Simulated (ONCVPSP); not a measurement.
**polonium: one change to an ONCV potential, before and after**

polonium, optimised norm-conserving Vanderbilt (ONCV), made with ONCVPSP 4.0.1 (LDA (Perdew-Wang 92), scalar-relativistic). Core [Xe] 4f14, reference 5d10 6s2 6p3.5 (charge +0.5). Waves: 6s: rc 1.45 bohr, ncon 3, nbas 7, qcut 4 1/bohr, local; 6p: rc 2.40 bohr, ncon 4, nbas 8, qcut 3.9 1/bohr, 2 projectors, debl 2.5 Ha; 5d: rc 1.45 bohr, ncon 4, nbas 9, qcut 12.1 1/bohr, 2 projectors, debl 0.9 Ha. Local part: the s channel. Core correction: Teter function, fcfact 5, rcfact 1.1.

In the d channel the program set the typed energies aside and used -1.376, 0.250 Ha.

Change: p: rc 3.32.

Cutoffs: the cutoffs (Ha) at which the residual kinetic energy of the hardest occupied pseudo-wave falls to 1 and 0.1 mHa per electron; they do not see the model core or the augmentation charge, which bear on the density cutoff. Errors are all-electron minus pseudo energies relative to the spin-unpolarised reference configuration.

How do hardness, ghosts and transferability respond?

The potential gets neither clearly harder nor softer (72 Ha and 86 Ha → 72 Ha and 86 Ha); the s channel sets the loose cutoff, while the largest relative change is in p, which becomes softer; of the 4 tests that both files solve, the error grows in 2 and shrinks in 2 by more than 15 % and 0.3 meV (median size 5.9 → 16.9 meV); neither file shows a bound ghost.

```tsv
quantity	base	changed
cutoff, loose	72 Ha	72 Ha
cutoff, tight	86 Ha	86 Ha
loose cutoff by channel	s 72 Ha, p 6.3 Ha, d 28 Ha	s 72 Ha, p 3.3 Ha, d 28 Ha
bound ghosts	none	none
GHOST(+) flags under 300 eV	none	none
error for 5d10 6s2 6p4, meV [ΔE -3.79 eV]	+1.9	+1.2
error for 5d10 6s2 6p3, meV [ΔE 5.64 eV]	-2.6	-3.9
error for 5d10 6s2 6p2, meV [ΔE 22.92 eV]	-9.3	-30
error for 5d9 6s2 6p5, meV [ΔE 25.51 eV]	-189	-50
s: phases at 1.47 bohr within 0.05 rad from the reference energy up to (Ha; the scan ends near 5)	0.0	0.0
d: phases at 1.47 bohr within 0.05 rad from the reference energy up to (Ha; the scan ends near 5)	4.2	4.2
rms error of d²Exc/dni dnj with the model core, mHa	2.60	2.62
```

The phases are scanned on a grid, which can step over a narrow ghost, so a range of agreement may be shorter than given.

Run times: two timed runs behind this needed 4.2 s of wall time each, on one thread (processor not recorded).
